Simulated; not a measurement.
CH6N2Si2 (`NC1=N[SiH]1[SiH3]`). Total charge 0; spin multiplicity 1.

```xyz
11

N    -1.0300   -0.9470    2.1039
C    -0.1682   -0.2660    1.3455
N     1.1188   -0.2459    1.3095
Si    0.4302    0.8564    0.0914
Si    0.4694    0.2530   -2.1560
H    -0.6846   -1.5397    2.8425
H    -2.0152   -0.7846    2.0304
H     0.4574    2.3151    0.3770
H    -0.6297    0.9363   -2.8922
H     1.7599    0.6406   -2.7879
H     0.2920   -1.2182   -2.2640
```

Question: List the harmonic frequencies (cm⁻¹, unscaled) at PBE0-D4/def2-TZVP. (Best estimate.)

Answer: the program gave: 75, 102, 126, 158, 328, 362, 419, 502, 523, 558, 639, 702, 748, 802, 880, 931, 939, 1089, 1334, 1610, 1701, 2203, 2215, 2219, 2235, 3590, 3754.

Question: Is this a minimum?

Answer: Yes, all 27 modes are real.

Question: Give the ideal-gas thermochemistry at 298.15 K and 1 bar (rigid rotor, harmonic oscillator; point group C1, symmetry number 1).

Answer: Zero-point energy 183.9 kJ/mol; H(298) − E = 207.2 kJ/mol; entropy 363.4 J/(mol·K), of which translation 166.6, rotation 114.3, vibration 82.5; G(298) − E = 98.8 kJ/mol. Modes under 100 cm⁻¹ are hindered rotations or soft bends, so the harmonic entropy is rough.

Wall times of runs on this molecule (11 atoms): PBE0-D4/def2-TZVP relaxation, 59 s; PBE0-D4/def2-TZVP vibrational analysis, 3.1 min. They ran on 4 threads (processor not recorded). The program was a development build.
